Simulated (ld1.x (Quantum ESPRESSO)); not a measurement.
Building the TM potential for cerium (Ce) (PBE, scalar-relativistic).

ld1.x (Quantum ESPRESSO) 7.5 input, shortened:

```
&input
   title='Ce', zed=58., rel=1, dft='PBE', iswitch=3,
   config='[Xe] 4f1 5d1 6s2 6p0'
 /
 &inputp
   pseudotype=2, tm=.true., lloc=2,
   nlcc=.true., new_core_ps=.true.
 /
4
5S  1  0   2.00   0.00  1.80  1.80  0.0
5P  2  1   6.00   0.00  2.00  2.00  0.0
4F  4  3   1.00   0.00  1.55  1.55  0.0
5D  3  2   1.00   0.00  2.10  2.10  0.0
 &test
   configts(1)='4f1 5s2 5p6 5d1 6s2 6p0'
 /
```

Occupied shells without a wave of their own: 6s. They enter only through the test configuration that unscreens the potential, and ld1.x also counts them in the model core charge.

(1) Does this generation succeed?

## Answers

(1) No. ld1.x (Quantum ESPRESSO) 7.5 stopped with "run_pseudo: Errors in PS-KS equation": the pseudo-atom solver did not find the valence states with the expected number of nodes, which is the usual sign of a ghost state. Before that it printed "Warning: n=2, l=0 expected 1 nodes, found 2".

The calculation behind this lasted 1.7 s of wall time on one thread (processor not recorded).
